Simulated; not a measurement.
```yaml
crystal:
  periodic: [false, false, false]
  atoms:
    - {symbol: C, position_ang: [-1.231928, 1.164999, 0.317893]}
    - {symbol: In, position_ang: [0.275797, -0.284673, -0.142587]}
    - {symbol: N, position_ang: [1.320110, -1.251352, 1.287362]}
    - {symbol: Te, position_ang: [0.845208, -1.148741, -2.638607]}
    - {symbol: H, position_ang: [-2.185217, 0.846428, -0.104648]}
    - {symbol: H, position_ang: [-1.333363, 1.276705, 1.397515]}
    - {symbol: H, position_ang: [-0.959796, 2.125565, -0.120947]}
    - {symbol: H, position_ang: [2.159304, -1.758943, 1.055497]}
    - {symbol: H, position_ang: [1.400005, -0.855451, 2.211236]}
    - {symbol: H, position_ang: [-0.290109, -0.114539, -3.262715]}
basis:
  gaussian: {orbitals: STO-3G, final_grid: {core_spheres: 20, valence_spheres: 16, degree: 47}}
magnetization: {spin_polarized: true, initial_magnetization: 4}
hamiltonian: {xc: {name: rPW86-PBE}}
output: {forces: true}
```

```sh
$ dft run in.yaml --threads 2 --pin off --events-out ev --progress --plain --max-ram 32768MiB --backend cpu
```

Output, abridged:

```
Functional definition: rPW86-PBE
877 factors; integrals over basis functions are off by at most 4.7e-5 eV
mean field evaluation 1: about -335519.6189 eV, gradient 6.2e1 eV
mean field evaluation 2: about -335501.8380 eV, gradient 5.7e1 eV
mean field evaluation 4: about -335533.8656 eV, gradient 3.9e1 eV
mean field evaluation 8: about -335557.5352 eV, gradient 8.6e0 eV
mean field evaluation 16: about -335558.4399 eV, gradient 1.1e0 eV
mean field evaluation 32: about -335558.4754 eV, gradient 4.8e-6 eV
mean field -335558.47541086 eV, -12331.5465216453 hartree, gradient 4.8e-6 eV, S^2 6.002023; 8 other end points of the search recorded, 0 dependent functions left out
reference -335558.47549955 eV, -12331.5465249047 hartree; 62, 58 occupied and 8, 12 virtual orbitals, 877 factors
Total energy: -335558.47549955 eV, -12331.5465249047 hartree
Atom 0 at    -1.231928     1.164999     0.317893 Å, force     0.677753     0.170279     0.224466 eV/Å
Atom 1 at     0.275797    -0.284673    -0.142587 Å, force    -0.796031     0.078330     1.157663 eV/Å
Atom 2 at     1.320110    -1.251352     1.287362 Å, force    -3.328144     0.769327    -1.461546 eV/Å
Atom 3 at     0.845208    -1.148741    -2.638607 Å, force     1.582236    -1.577974    -2.855303 eV/Å
Atom 4 at    -2.185217     0.846428    -0.104648 Å, force    -0.476700    -0.328245    -0.242957 eV/Å
Atom 5 at    -1.333363     1.276705     1.397515 Å, force    -0.099844     0.120234     0.669369 eV/Å
Atom 6 at    -0.959796     2.125565    -0.120947 Å, force     0.047057     0.570681    -0.114831 eV/Å
Atom 7 at     2.159304    -1.758943     1.055497 Å, force     2.580230    -1.064655    -0.413500 eV/Å
Atom 8 at     1.400005    -0.855451     2.211236 Å, force     0.636454     0.654264     2.908327 eV/Å
Atom 9 at    -0.290109    -0.114539    -3.262715 Å, force    -0.823011     0.607759     0.128311 eV/Å
Dipole moment:     0.196890    -0.059680     0.422803 e Å
```

(1) What is wrong with this run?

## Answers

(1) The spin is set far too high for this molecule. The calculation finished and met its thresholds. The result belongs to that input, not to the molecule as meant.
